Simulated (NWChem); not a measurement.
```tsv
	SMILES	formula	geometry optimised at
A	[InH3]	InH3	PBE-D3(BJ)/def2-SVP
B	[NH2][Mg][Br]	MgNH2Br	B3LYP/6-31G* (spherical d)
C	[CH3][Cd][I]	CH3CdI	PBE0/def2-SVP
D	N#C/C=C/C=C	C5H5N	B3LYP/6-31G* (spherical d)
```

Problem. Rank by dipole moment, lowest first, as NWChem gives it at LRC-wPBEh/def2-SVP; def2 core potentials past Kr. Flexible species stand in one conformer each, which need not be the lowest.

Solution. A (0.00 D), B (2.41 D), C (2.82 D), D (4.55 D)
